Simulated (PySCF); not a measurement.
GeI, charge +1, singlet, geometry from GFN2-xTB (a state made from the parent by changing its charge) (core potentials on I); M062X/def2-SVP (PySCF).

Here is a job for PySCF.
```python
from pyscf import gto, scf, dft

mol = gto.M(
    atom='''
Ge   -0.00000000   -0.00000000   -1.52512381
I     0.00000000    0.00000000    0.92082947
''',
    basis='def2-svp',
    ecp={'I': 'def2-svp'},
    charge=1,
    verbose=4,
    symmetry=True,
    symmetry_subgroup='C2v',
)

mf = dft.RKS(mol)
mf.xc = 'm062x'
mf.kernel()
mf.analyze()
```

What the program printed (banner, timings and long lists left out):

```
PySCF version 2.14.0

[INPUT] verbose = 4
[INPUT] num. atoms = 2
[INPUT] num. electrons = 56
[INPUT] charge = 1
[INPUT] spin (= nelec alpha-beta = 2S) = 0
[INPUT] symmetry True subgroup C2v
[INPUT] Mole.unit = angstrom
[INPUT] Symbol           X                Y                Z      unit          X                Y                Z       unit  Magmom
[...]
nuclear repulsion = 173.078436206271
point group symmetry = Coov, use subgroup C2v
symmetry origin: [ 0.0000000e+00  0.0000000e+00 -2.2232063e-10]
symmetry axis x: [1. 0. 0.]
symmetry axis y: [0. 1. 0.]
symmetry axis z: [0. 0. 1.]
num. orbitals of irrep A1 = 27
num. orbitals of irrep A2 = 5
num. orbitals of irrep B1 = 13
num. orbitals of irrep B2 = 13
number of shells = 22
number of NR pGTOs = 135
number of NR cGTOs = 58
basis = def2-svp
ecp = {'I': 'def2-svp'}

******** <class 'pyscf.dft.rks_symm.SymAdaptedRKS'> ********
method = SymAdaptedRKS
initial guess = minao
damping factor = 0
level_shift factor = 0
DIIS = <class 'pyscf.scf.diis.CDIIS'>
diis_start_cycle = 1
diis_space = 8
diis_damp = 0
SCF conv_tol = 1e-09
SCF conv_tol_grad = None
SCF max_cycles = 50
direct_scf = True
direct_scf_tol = 1e-13
XC library pyscf.dft.libxc version 7.1.2
    S. Lehtola, C. Steigemann, M. J. T. Oliveira, and M. A. L. Marques,  SoftwareX 7, 1–5 (2018)
XC functionals = m062x
    Y. Zhao and D. G. Truhlar,  Theor. Chem. Acc. 120, 215 (2008)
    Y. Zhao and D. G. Truhlar,  Theor. Chem. Acc. 120, 215 (2008)
radial grids:
    Treutler-Ahlrichs [JCP 102, 346 (1995); DOI:10.1063/1.469408] (M4) radial grids

becke partition: Becke, JCP 88, 2547 (1988); DOI:10.1063/1.454033
pruning grids: <function nwchem_prune>
grids dens level: 3
symmetrized grids: True
atomic radii adjust function: <function treutler_atomic_radii_adjust>
small_rho_cutoff = 0
Freeze 0 electrons in irreps []
    56 free electrons in irreps A1 A2 B1 B2
Set gradient conv threshold to 3.16228e-05
Initial guess from minao.
tot grids = 42600
init E= -2342.46499937997
HOMO (A1) = -0.807761528934094  LUMO (B2) = -0.513723017558934  gap/eV = 8.00120
cycle= 1 E= -2372.44084491249  delta_E=  -30  |g|= 2.73  |ddm|= 8.24
HOMO (A1) = -0.370378101477186  LUMO (A1) = -0.151652684773301  gap/eV = 5.95182
cycle= 2 E= -2369.03354040459  delta_E= 3.41  |g|= 3.16  |ddm|= 7.79
HOMO (A1) = -0.438172452658726  LUMO (B2) = -0.194939919295646  gap/eV = 6.61869
cycle= 3 E= -2373.60723552418  delta_E= -4.57  |g|= 1.01  |ddm|= 5.44
HOMO (B2) = -0.510691416580041  LUMO (B2) = -0.348806733705747  gap/eV = 4.40511
cycle= 4 E= -2374.07613019323  delta_E= -0.469  |g|= 0.313  |ddm|= 2.47
HOMO (B2) = -0.532248905296704  LUMO (B1) = -0.312486931279143  gap/eV = 5.98003
cycle= 5 E= -2374.09604736413  delta_E= -0.0199  |g|= 0.122  |ddm|= 0.405
HOMO (B1) = -0.558510519079302  LUMO (B2) = -0.304385756586523  gap/eV = 6.91509
cycle= 6 E= -2374.10316157969  delta_E= -0.00711  |g|= 0.0241  |ddm|= 0.18
HOMO (B2) = -0.558278959947852  LUMO (B2) = -0.303816984885092  gap/eV = 6.92426
cycle= 7 E= -2374.10335846392  delta_E= -0.000197  |g|= 0.00832  |ddm|= 0.0385
HOMO (B2) = -0.55754358210671  LUMO (B2) = -0.302749561215059  gap/eV = 6.93330
cycle= 8 E= -2374.10337793378  delta_E= -1.95e-05  |g|= 0.00396  |ddm|= 0.0163
HOMO (B1) = -0.557242559134679  LUMO (B2) = -0.303346984746497  gap/eV = 6.90885
cycle= 9 E= -2374.10338583976  delta_E= -7.91e-06  |g|= 0.000396  |ddm|= 0.0069
HOMO (B1) = -0.557226073667664  LUMO (B1) = -0.303343133468811  gap/eV = 6.90851
cycle= 10 E= -2374.10338601716  delta_E= -1.77e-07  |g|= 0.000148  |ddm|= 0.00169
HOMO (B2) = -0.557212207359662  LUMO (B2) = -0.303358844397067  gap/eV = 6.90770
cycle= 11 E= -2374.10338603061  delta_E= -1.35e-08  |g|= 1.68e-05  |ddm|= 0.000446
HOMO (B1) = -0.557214115761735  LUMO (B2) = -0.303354880007426  gap/eV = 6.90786
cycle= 12 E= -2374.10338603073  delta_E= -1.22e-10  |g|= 1.99e-06  |ddm|= 3.66e-05
HOMO (B2) = -0.557213945802939  LUMO (B2) = -0.303355383142833  gap/eV = 6.90784
Extra cycle  E= -2374.10338603073  delta_E= -4.55e-13  |g|= 1.87e-06  |ddm|= 5.24e-06
converged SCF energy = -2374.10338603073
**** SCF Summaries ****
Total Energy =                       -2374.103386030734782
Nuclear Repulsion Energy =             173.078436206271306
One-electron Energy =                -3743.184360029757045
Two-electron Energy =                 1196.002537792750900
Two-electron Coulomb Energy =         1296.989540391962237
DFT Exchange-Correlation Energy =     -100.987002599211380
HOMO-LUMO gap [eV] =                     6.907843343026507
Wave-function symmetry = A1
occupancy for each irrep:     A1   A2   B1   B2
                              14    2    6    6
**** MO energy ****
[...]
WARN: System has nonzero charge 1; the dipole moment is origin-dependent.
Location of origin: [0. 0. 0.]

Dipole moment(X, Y, Z, Debye):  0.00000,  0.00000, -4.26839
```
